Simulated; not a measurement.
The numbers below are computed, except where a source is named.
The platinum ion Pt3+, 75 electrons, occupied as [Xe] 4f14 5d7. Code: a radial shooting solver on a logarithmic mesh with Libxc functionals. Model: Dirac Kohn-Sham, PBE, spin-unpolarised, spherical densities, finite nucleus; open shells are shared between the two j in proportion to 2j + 1; Fermi nuclear charge, rms radius 5.427 fm.

X-ray form factor f0, the Fourier transform of the density (f0(0) = 75):

| sin(theta)/lambda (1/angstrom) | f0 (electrons) |
|---|---|
| 0.05 | 74.318 |
| 0.1 | 72.388 |
| 0.15 | 69.509 |
| 0.2 | 66.055 |
| 0.25 | 62.371 |
| 0.3 | 58.710 |
| 0.4 | 51.995 |
| 0.5 | 46.323 |
| 0.6 | 41.564 |
| 0.8 | 33.912 |
| 1 | 27.924 |
| 1.25 | 22.354 |
| 1.5 | 18.649 |
| 2 | 14.598 |

Cost: the calculation behind this took 0.16 s (wall time) on one thread (processor not recorded).
